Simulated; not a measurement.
Ligand exchange: C3H9AlO + B(CH3)(OH)2 → C2H7AlO2 + B(CH3)2(OH)

Species: C3H9AlO `C[CH2][Al]([CH3])[OH]`, singlet; B(CH3)(OH)2 (methylboronic acid), singlet; C2H7AlO2 `C[CH2][Al]([OH])[OH]`, singlet; B(CH3)2(OH), singlet. The partners trade CH3 for OH: Al–CH3 and B–OH bonds give way to Al–OH and B–CH3.

Shapes, held fixed at every level: PBE0-D4/def2-TZVP. Flexible molecules stand in one conformer, not always the lowest. Programs: an electronic-structure code. The zero-point and thermal change to 298 K, harmonic and unscaled (PBE0-D4/def2-TZVP), is +0.4 kJ/mol.

| level | kind | ΔH(298 K) (kJ/mol) | less CCSD(T)/CBS estimate | core time (sum over the molecules) |
| --- | --- | --- | --- | --- |
| HF/def2-SVP | Hartree–Fock | -10.1 | +13.4 | – |
| SPW92/def2-TZVPP | LDA | -14.0 | +9.5 | 17 s |
| PBE-D4/def2-TZVPP | GGA | -17.0 | +6.5 | 31 s |
| r2SCAN-D4/def2-TZVPP | meta-GGA | -20.8 | +2.7 | 47 s |
| wB97M-V/def2-TZVPP | range-separated hybrid | -19.6 | +3.9 | 2.2 min |
| wB97X-V/def2-TZVPP | range-separated hybrid | -21.4 | +2.1 | 96 s |
| CCSD/def2-SVP | coupled cluster or CI | -10.9 | +12.6 | – |
| CCSD(T)/CBS estimate | coupled cluster or CI | -23.5 | 0.0 | 27 min |

The highest level, CCSD(T)/CBS estimate, gives ΔH(298 K) = -23.5 kJ/mol; the levels span -23.5 to -10.1. The column of differences is taken from that level and isn't an error. No measured value is set beside it here. The CBS estimate extrapolates MP2 from def2-TZVPP and def2-QZVPP and adds CCSD(T) − MP2 in the triple-zeta set, cores frozen. Core time is wall time times threads, on shared x86 and Arm servers, and rough.

Run times: 28 of the runs behind this (inputs of 9 to 14 atoms) took 1 s to 3.3 min of wall time each (median 4.8 s), on 2 to 4 threads of Arm Neoverse V1 (where recorded). Among them: PBE-D4/def2-TZVPP single point (4 runs), 1.8 to 3.5 s each; PBE0-D4/def2-TZVP vibrational analysis (4 runs), 2.3 to 3.3 min each. Each time covers all that its run computed. Some hosts were shared with other jobs. The program was a development build.
